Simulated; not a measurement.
Mulliken charges of C₂F₂N₂O₂Zr (`O=C=[N][Zr]([F])([F])[N]=C=O`) from B3LYP/def2-TZVPP (PBE0-D4/def2-TZVP geometry).

| atom | x (Å) | y (Å) | z (Å) | charge (e) |
| --- | --- | --- | --- | --- |
| O1 | -3.537 | -1.618 | 0.315 | -0.185 |
| C2 | -2.607 | -0.931 | 0.205 | 0.210 |
| N3 | -1.642 | -0.219 | 0.092 | -0.474 |
| Zr4 | -0.029 | 0.988 | -0.099 | 1.647 |
| F5 | -0.126 | 1.923 | -1.741 | -0.375 |
| F6 | 0.004 | 2.234 | 1.323 | -0.375 |
| N7 | 1.653 | -0.138 | -0.056 | -0.474 |
| C8 | 2.658 | -0.800 | -0.031 | 0.210 |
| O9 | 3.627 | -1.440 | -0.007 | -0.185 |

By hand: the dipole of these point charges (1 e Å = 4.8032 D).

Σ q r = (-0.013, 0.440, -0.044) e Å, of length 0.442 e Å = 2.12 D.

How does the dipole of the full density compare? (An estimate is asked.)

The program gave: (-0.003, 0.106, -0.011) e Å, 0.51 D; the point charges give 4.16 times that, at 0° from its direction.

Point charges leave out the atoms' own dipoles, such as those of lone pairs, and Mulliken's split depends on the basis, so the two needn't agree.

B3LYP here is the variant with VWN-RPA as its local correlation; programs differ in this.

Wall-clock times of runs on this molecule (9 atoms): PBE0-D4/def2-TZVPP single point, 6 s; PBE0-D4/def2-TZVP relaxation, 90 s; PBE0-D4/def2-TZVP vibrational analysis, 4.8 min. They ran on 4 threads of Arm Neoverse V1. The hosts were shared, and the program was a development build.
